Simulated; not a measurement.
Compare A (`C[O][Al]([NH2])[SiH3]`) with its isomer B (`[OH][AlH][CH2]N[SiH3]`).

Isolated molecules relaxed with PBE0-D4/def2-TZVP; ΔE leaves out vibrations. CCSD(T)/CBS is the MP2 limit (def2-TZVPP, def2-QZVPP) plus CCSD(T) − MP2 in def2-TZVPP, frozen cores. Functionals use def2-TZVPP. B3LYP here is the variant with VWN-RPA as its local correlation; programs differ in this. Each species was taken in one conformer, which may not be the lowest.

Task: Which isomer does CCSD(T)/CBS put lower? Give the gap. (Best estimate.)

Result: Computed: A, by 12.0 kcal/mol.

Task: Give E(B) − E(A) in kcal/mol with B3LYP, PBE-D4, MP2/def2-TZVPP, ωB97M-V, r2SCAN-D4, B2PLYP, CCSD(T)/def2-TZVPP. (Estimate.)

Result: Computed: B3LYP 15.4, PBE-D4 14.0, MP2/def2-TZVPP 10.5, ωB97M-V 10.3, r2SCAN-D4 13.7, B2PLYP 13.8, CCSD(T)/def2-TZVPP 13.0. None reverses the order clearly.

Largest T1 diagnostic: 0.013.

The D4 term adds −1.8 kcal/mol with B3LYP and −0.9 kcal/mol with PBE0; it sums over pairs of atoms, weighted by their polarisabilities, and B3LYP, whose exchange is more repulsive, gets the larger term. From PBE to PBE0 (25 % exact exchange), in def2-TZVPP and without D4, E(B) − E(A) moves by −0.8 kcal/mol.

Wall times of runs on species here (13 atoms): PBE-D4/def2-TZVPP single point (2 runs), 3.3 to 3.7 s each; r2SCAN-D4/def2-TZVPP single point (2 runs), 6.5 to 8 s each; MP2/def2-QZVPP single point (2 runs), 31 to 38 s each; CCSD(T)/def2-TZVPP single point (2 runs), 4.2 to 4.9 min each. They ran on 4 threads of Arm Neoverse V1. The hosts were shared with other jobs. The program was a development build.
